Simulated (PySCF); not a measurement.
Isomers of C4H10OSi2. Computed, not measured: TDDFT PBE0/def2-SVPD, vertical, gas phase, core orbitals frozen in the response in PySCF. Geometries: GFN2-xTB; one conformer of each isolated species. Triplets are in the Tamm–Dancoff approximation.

A. `[SiH3][SiH2]O[C@]12C[C@H]1C2`
B. `C=CO/C([SiH3])=C\[SiH3]`
C. `COC1=C(C)[SiH2][SiH2]1`

Lowest singlet levels (six at most, fewer where fewer were computed) with oscillator strengths:

1. 243 nm (f 0.240); 209 nm (f 0.013); 203 nm (f 0.070); 198 nm (f 0.099); 195 nm (f 0.013); 195 nm (f 0.017); T1 3.52 eV
2. 238 nm (f 0.001); 211 nm (f 0.028); 197 nm (f 0.004); 194 nm (f 0.002); 191 nm (f 0.008); 182 nm (f 0.043); T1 5.11 eV
3. 231 nm (f 0.001); 219 nm (f 0.002); 210 nm (f 0.108); 204 nm (f 0.002); 202 nm (f 0.043); 194 nm (f 0.002); T1 4.00 eV

Task: Which spectrum belongs to which structure?

Result: 1 = B, 2 = A, 3 = C.
- A: S1 at 5.20 eV, HOMO→LUMO (98%); Löwdin shares by element: HOMO carbon 58% or more, oxygen 18% (atoms not listed hold the other 24%); LUMO silicon 57%, hydrogen 16% or more (atoms not listed hold the other 26%); HOMO -6.61 and LUMO -0.38 eV.
- B: S1 at 5.10 eV, HOMO→LUMO (97%); Löwdin shares by element: HOMO carbon 55% or more, oxygen 21% (atoms not listed hold the other 24%); LUMO carbon 55% or more, silicon 20% (atoms not listed hold the other 25%); HOMO -6.63 and LUMO -0.82 eV.
- C: S1 at 5.38 eV, HOMO→LUMO (99%); Löwdin shares by element: HOMO carbon 53% or more, oxygen 23% (atoms not listed hold the other 24%); LUMO silicon 50%, hydrogen 16% or more (atoms not listed hold the other 34%); HOMO -6.58 and LUMO -0.07 eV.
A and B have S1 within 0.10 eV of each other; their strongest listed levels stand at 6.82 eV (f 0.043) and 5.10 eV (f 0.240).

Run times: 3 timed runs behind this (TDDFT PBE0/def2-SVPD; inputs of 17 atoms) needed 45 to 89 s of wall time each, on one thread of various Arm Neoverse processors. The hosts were shared with other jobs, which can slow a run.
